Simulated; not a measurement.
Consider the isomerisation: `CBC[SiH2]S` → `CCBS[SiH3]`.

Gas-phase electronic energies from the program, PBE0-D4/def2-TZVP geometries. CCSD(T)/CBS adds triple-zeta CCSD(T) − MP2 to the extrapolated MP2 energy (def2 sets, frozen cores). Functionals use def2-TZVPP. B3LYP here is the variant with VWN-RPA as its local correlation; programs differ in this. Each species was taken in one conformer, which may not be the lowest.

```csv
level,ΔE (kcal/mol),difference from CCSD(T)/CBS
BLYP-D4,-3.8,0.0
ωB97X-V,-3.6,0.2
ωB97M-V,-2.4,1.4
B2PLYP,-4.5,-0.7
B3LYP,-4.7,-0.9
BHLYP,-4.4,-0.6
RPA@PBE/def2-TZVPP,-5.2,-1.4
HF/def2-SVP,-6.8,-3.0
CCSD/def2-SVP,-7.6,-3.8
CCSD/def2-TZVPP,-3.9,-0.1
CCSD(T)/CBS,-3.8,0
```

Largest T1 diagnostic among the species: 0.012.

At CCSD(T), def2-SVP lies −4.2 kcal/mol from the extrapolated value and def2-TZVPP −0.4 kcal/mol. From BLYP to BHLYP (50 % exact exchange), in def2-TZVPP and without D4, ΔE moves by +0.8 kcal/mol.

CCSD(T)/CBS has its own doubt, a few kJ/mol and more with outer-core shells, so smaller differences from it don't rank the levels.

Wall-clock times of runs on species here (14 atoms): BLYP-D4/def2-TZVPP single point (2 runs), 1.6 to 3.3 s each; CCSD(T)/def2-TZVPP single point (2 runs), 15 to 17 min each. They ran on 4 threads of Arm Neoverse V1 or Arm Neoverse V2 (where recorded). Some hosts were shared, and the program was a development build.
